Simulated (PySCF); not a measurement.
Work out the structure from these simulated measurements.

Formula: C9H5N.

| Property | Result |
| --- | --- |
| 13C NMR | chemical shifts (computed TMS as zero) by class: 155.6 (1 C), 147.7 (1 C), 138.6 (1 C), 135.1 (1 C), 131.2 (1 C), 93.0 (1 C), 88.0 (1 C), 87.5 (1 C), 86.8 (1 C) ppm [GIAO PBE0/pcSseg-1] |
| 1H NMR | chemical shifts (computed TMS as zero) by class: 8.94 (1 H), 7.86 (1 H), 7.46 (1 H), 3.06 (1 H), 2.81 (1 H) ppm [GIAO PBE0/pcSseg-1] |
| UV, first state | lowest singlet excitation: 4.68 eV (265 nm, f = 0.002) [TDDFT wB97X-D/def2-SVPD] |
| UV, strongest line | among the 8 lowest singlet transitions: S7 at 5.69 eV (218 nm, f = 0.629) [TDDFT wB97X-D/def2-SVPD] |
| Triplet | lowest triplet excitation (Tamm–Dancoff): 3.59 eV [TDA wB97X-D/def2-SVPD] |
| Rotational structure | rotational constants A, B, C: 2.871, 0.922, 0.698 GHz [GFN2-xTB] |

Electronic properties: PySCF, gas phase, density fitting. Levels stand in brackets. Isolated species at its GFN2-xTB geometry, gas phase. NMR classes are plain means over equivalent atoms (diastereotopic ones count apart unless rotation or inversion swaps them), as if these changed places fast.

Q: What is the compound? Reason from the data.

A: Numbering: `[CH:1]#[C:2][c:3]1[cH:4][cH:5][n:6][c:7]([C:8]#[CH:9])[cH:10]1`. Its formula, C9H5N, gives 8 degrees of unsaturation: 1 ring and 7 π bonds in the structure found (Kekulé form). 9 carbons fall into 9 classes; from least to most shielded: aromatic CH next to a ring nitrogen [C5] (155.6 ppm), substituted aromatic carbon [C7] (147.7 ppm), aromatic CH carbon [C10] (138.6 ppm), substituted aromatic carbon [C3] (135.1 ppm), aromatic CH carbon [C4] (131.2 ppm), terminal alkyne carbon [C1] (93.0 ppm), alkyne carbon [C8] (88.0 ppm), terminal alkyne carbon [C9] (87.5 ppm), alkyne carbon [C2] (86.8 ppm). Hydrogen classes from least to most shielded: 1 H on an aromatic CH next to a ring nitrogen, C5 (8.94 ppm), 1 H on an aromatic CH carbon, C10 (7.86 ppm), 1 H on an aromatic CH carbon, C4 (7.46 ppm), 1 H on a terminal alkyne carbon, C1 (3.06 ppm), 1 H on a terminal alkyne carbon, C9 (2.81 ppm). The optimised geometry has point group Cs and is an asymmetric top. Structure: `C#Cc1ccnc(C#C)c1`. Computed isomers that give other values at the same levels: `C#Cc1ccc(C#N)cc1` (13C chemical shifts (computed TMS as zero) by class: 139.8 (2 C), 139.7 (2 C), 131.0 (1 C), 124.2 (1 C), 117.1 (1 C), 93.1 (1 C), 87.9 (1 C) ppm); `C#Cc1ccccc1C#N` (rotational constant A: 2.073 GHz; this holds for the one conformer computed); `C#Cc1cccc(C#N)c1` (rotational constant A: 2.745 GHz; this holds for the one conformer computed). The assignments are read from this structure; whether some other isomer fits the data as well wasn't checked.

Wall times with 15 atoms in the input: TDDFT wB97X-D/def2-SVPD, 71 s; PBE0/pcSseg-1 NMR shielding (2 runs), 68 to 75 s each; TDDFT PBE0/def2-SVPD (2 runs), 57 s to 2.1 min each. They ran on one thread of various Arm Neoverse and Intel Xeon processors (where recorded). The times give a sense of scale, and aren't a controlled comparison. Some hosts were shared, so the times are rough.
